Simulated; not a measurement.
Results of a calculation; reference values are marked as such.
The bohrium anion Bh-, configuration [Rn] 5f14 6d6 7s2. Code: a radial shooting solver on a logarithmic mesh with Libxc functionals. Model: scalar-relativistic Kohn-Sham, r2SCAN, spin-polarised, spherical densities, finite nucleus; open shells are filled with parallel spins first (spin-orbit coupling, left out, can overturn this in heavy ions); meta-GGA in the generalised Kohn-Sham scheme; Fermi nuclear charge, rms radius 5.97 fm (estimated from 0.836 A^(1/3) + 0.57 fm); hard spherical wall at 20 bohr.

Radial electron density D(r) = 4 pi r^2 rho(r):

r (bohr),D(r) (e/bohr),spin D(r)
0.001807,91.04,0.000324
0.002137,104.5,0.000349
0.002548,119.1,0.000362
0.003015,132.6,0.000350
0.003566,144.9,0.000303
0.004219,155.1,0.000204
0.00499,162.0,0.0000344
0.005903,164.7,-0.000227
0.007039,162.8,-0.000619
0.008327,156.9,-0.00112
0.00985,149.0,-0.00171
0.01165,142.0,-0.00233
0.01378,140.0,-0.00278
0.01631,146.2,-0.00270
0.01929,162.1,-0.00141
0.023,186.1,0.00244
0.02721,208.4,0.0101
0.03218,220.4,0.0236
0.03807,216.0,0.0441
0.04504,197.8,0.0711
0.05328,179.0,0.0995
0.06353,176.2,0.119
0.07515,194.0,0.113
0.0889,215.1,0.0738
0.1052,214.8,0.0148
0.1244,186.2,-0.0235
0.1472,153.5,0.00459
0.1755,146.8,0.105
0.2076,162.9,0.184
0.2455,164.9,0.154
0.2905,133.4,0.0387
0.3436,90.01,0.00578
0.4065,66.31,0.173
0.4847,64.96,0.402
0.5733,64.91,0.360
0.6782,54.96,0.0547
0.8023,40.71,-0.118
0.9491,29.03,0.235
1.123,20.80,1.10
1.328,14.51,2.05
1.584,9.422,2.64
1.873,6.100,2.60
2.216,4.030,2.11
2.621,2.698,1.45
3.101,1.738,0.827
3.668,1.020,0.381
4.374,0.5090,0.123
5.174,0.2279,0.0192
6.121,0.09339,-0.0129
7.241,0.04309,-0.0213
8.565,0.03307,-0.0280
10.13,0.04370,-0.0427
12.08,0.06290,-0.0628
14.29,0.06845,-0.0684
16.91,0.03489,-0.0349

D(r) has 6 maxima, at r = 0.00600, 0.0335, 0.0963, 0.228, 0.529, 13.6 bohr, and minima at 0.0133, 0.0596, 0.166, 0.444, 8.43 bohr, inside which lie 1.79, 10.62, 30.29, 62.80, 107.50 electrons.

Time and hardware: the run behind this took 1.1 s of wall time on one thread (processor not recorded).
